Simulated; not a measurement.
The numbers below are computed, except where a source is named.
Species: the boron ion B+. Configuration: 1s1 2s2 3d1 (not the ground configuration).

Code: a radial shooting solver on a logarithmic mesh with Libxc functionals. Model: Dirac Kohn-Sham, LDA (Slater exchange, Perdew-Wang correlation), spin-unpolarised, spherical densities, finite nucleus; open shells fill j = l - 1/2 first; Fermi nuclear charge, rms radius 2.406 fm.

Energy parts (hartree):
| part | energy |
|---|---|
| total | -16.15108 |
| kinetic | 16.04269 |
| electron-nucleus | -35.53779 |
| Hartree | 5.32634 |
| exchange-correlation | -1.98232 |

Orbitals (lengths in bohr, moments of r in powers of bohr):
orbital	occ.	eigenvalue (hartree)	<r^4>	<r^2>	small-component weight
1s1/2	1	-9.00701	0.04370	0.1301	3.15e-04
2s1/2	2	-1.13640	11.68	2.581	5.17e-05
3d3/2	1	-0.16603	1102	25.24	8.27e-06
3d5/2	0	-0.16602	1102	25.24	8.27e-06

The highest occupied level is 3d3/2 at -4.518 eV. The density falls to 0.001 e/bohr^3 at r = 4.20 bohr. The electron density at the nucleus is 44.34 e/bohr^3. Summed over all electrons, <r^2> = 30.53 bohr^2, which gives a Langevin (diamagnetic) susceptibility term of -24.2 x 10^-6 cm^3/mol.

The run behind this took 0.05 s of wall time on one thread (processor not recorded).
